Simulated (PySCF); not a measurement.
Isomers of C7H6, one GFN2-xTB conformer each. Single-point energies are computed at PBE0/pcSseg-1 (PySCF, gas phase, no added dispersion term), electronic only.

Question: Rank them by PBE0/pcSseg-1 energy, lowest first (kJ/mol).
A. `C1=CC=C2CC2=C1` (1,3,5-norcaratriene)
B. `[CH:1]#[C:2]/[CH:3]=[CH:4]/[C:5]1=[CH:6][CH2:7]1` with C3–C4–C5–C6 180°
C. `C#C/C=C1C=C/1C`
D. `C#CC=C=C=CC`

Answer: A (0.0), D (188.7), C (212.7), B (220.7).

As drawn, the lowest has an aromatic ring, which the highest lacks; the highest has a C≡C bond and a C=C bond outside aromatic rings, which the lowest lacks. Neighbours about 10 kJ/mol apart or less (C#C/C=C1C=C/1C and C#C/C=C/C1=CC1) can change places with a better method, another conformer or zero-point energy. GFN2-xTB itself gives, in the same order: 0.0, 177.0, 219.1, 218.0. Both levels put the same isomer lowest; measured from each level's own lowest isomer, the values differ by up to 11.7 kJ/mol (C#CC=C=C=CC: 177.0 against 188.7).

Which frontier levels, dipoles and rotational constants go with these structures?

```tsv
SMILES	HOMO (eV, PBE0/pcSseg-1)	LUMO (eV)	dipole (D)	A, B, C (MHz)
c1ccc2c(c1)C2	-6.87	-0.35	0.01	5533, 3267, 2082
C#CC=C=C=CC	-6.47	-1.96	1.51	8124, 1074, 954.5
C#C/C=C1C=C/1C	-5.68	-0.49	3.65	5204, 1762, 1327
C#C/C=C/C1=CC1	-6.46	-1.86	0.46	15505, 1135, 1065
```

Time and hardware: 4 timed runs behind this (PBE0/pcSseg-1 NMR shielding; inputs of 13 atoms) took 11 to 59 s of wall time each, on one thread (processor not recorded).
